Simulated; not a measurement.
Computed with an electronic-structure code on PBE0-D4/def2-TZVP structures; ΔE is electronic, products minus reactants. CCSD(T)/CBS adds triple-zeta CCSD(T) − MP2 to the extrapolated MP2 energy (def2 sets, frozen cores). This one scheme is used for every species. Double bonds are as drawn, so ΔE can hold a change between cis and trans. Functionals use def2-TZVPP. B3LYP here is the variant with VWN-RPA as its local correlation; programs differ in this. def2 core potentials past Kr. For I outer-core shells are correlated without core-valence functions, which leaves a few kJ/mol of doubt a bond. One conformer a species, not always the lowest.

Reaction (substitution at a C–Si bond): `N/C=C\[SiH2]I` + H₂S → `N/C=C\S` + `[SiH3]I`

(1) Is it downhill or uphill in electronic energy at CCSD(T)/CBS, and by how much? (An estimate is asked.)

(2) What do these levels give: PBE-D4, PBE0-D4, B3LYP, SCS-MP2/def2-TZVPP, MP2/CBS(def2), CCSD/CBS(def2)? (An estimate is asked.)

Largest T1 diagnostic among the species: 0.012.

Results:

(1) The program gave: Uphill: ΔE = +56.6 kJ/mol.

(2) Computed: PBE-D4 54.0, PBE0-D4 54.7, B3LYP 48.8, SCS-MP2/def2-TZVPP 53.9, MP2/CBS(def2) 58.2, CCSD/CBS(def2) 55.7 kJ/mol.

The D4 term adds +7.9 kJ/mol with B3LYP and +4.7 kJ/mol with PBE0; it sums over pairs of atoms, weighted by their polarisabilities, and B3LYP, whose exchange is more repulsive, gets the larger term. In def2-TZVPP, CCSD(T) changes the Hartree–Fock value by +8.2 kJ/mol (the triples alone add +0.9 kJ/mol) and MP2 changes it by +9.8 kJ/mol.

Wall times of runs on species here (3 to 11 atoms): PBE-D4/def2-TZVPP single point (4 runs), 0.2 to 3.4 s each on 2 to 4 threads; PBE0-D4/def2-TZVPP single point (4 runs), 0.25 to 4.7 s each on 2 to 4 threads; PBE0-D4/def2-TZVP vibrational analysis (3 runs), 2.9 s to 2 min each on 2 threads; CCSD(T)/def2-TZVPP single point (4 runs), 0.3 s to 7.1 min each on 2 to 4 threads. The processor was Arm Neoverse V1 (where recorded). Some hosts were shared, and the program was a development build.
